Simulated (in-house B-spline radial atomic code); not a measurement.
# Ionising No XCV (No94+) with different functionals

Computed with an all-electron radial atomic-structure program (B-spline basis): scalar-relativistic (spin-free X2C) Hamiltonian, Fermi nucleus of rms radius 5.89892 fm, spin-polarised at highest spin, spherical fractional occupations for the functionals. The ionisation energy is the difference of two self-consistent energies, [He] 2s2 2p4 → [He] 2s2 2p3, without Breit or QED terms; ε is the level of the shell that loses the electron (its least bound occupied spin orbital). There is no spin-orbit coupling in this Hamiltonian.

Hybrids are left out here: with spherical fractional occupations of an open shell their exact exchange keeps a self-interaction that integer-occupation calculations don't have.

```
           method      rung  ΔSCF (eV)  -ε(2p) (eV)
LDA exchange-only       LDA          ?            ?
             BP86       GGA          ?            ?
           PBEsol       GGA    34512.1      34270.2
              PBE       GGA    34519.6      34276.7
            M06-L  meta-GGA    34506.1      34274.1
```

Problem. What does BP86 give?

Solution. ΔSCF 34524.0 eV, and -ε(2p) = 34281.2 eV.

Problem. What does LDA exchange-only give?

Solution. ΔSCF 34502.1 eV, and -ε(2p) = 34260.6 eV.

Problem. How do they compare with the NIST value?

Solution. NIST lists 32700 eV ± 400 (tabulated theory, ground level to ground level). Errors run from +1802.1 to +1824.0 eV. The correlated functionals all miss on the same side by more than they spread, so the cause is common to them (spin-orbit coupling, Breit-QED terms, multiplet and fine-structure energies, or a listed next ion that isn't the cheapest removal here) and closeness doesn't rank the functionals.

Cost: 5 timed runs behind this took 0.09 to 1.3 s of wall time each (median 0.1 s), on one thread (processor not recorded).
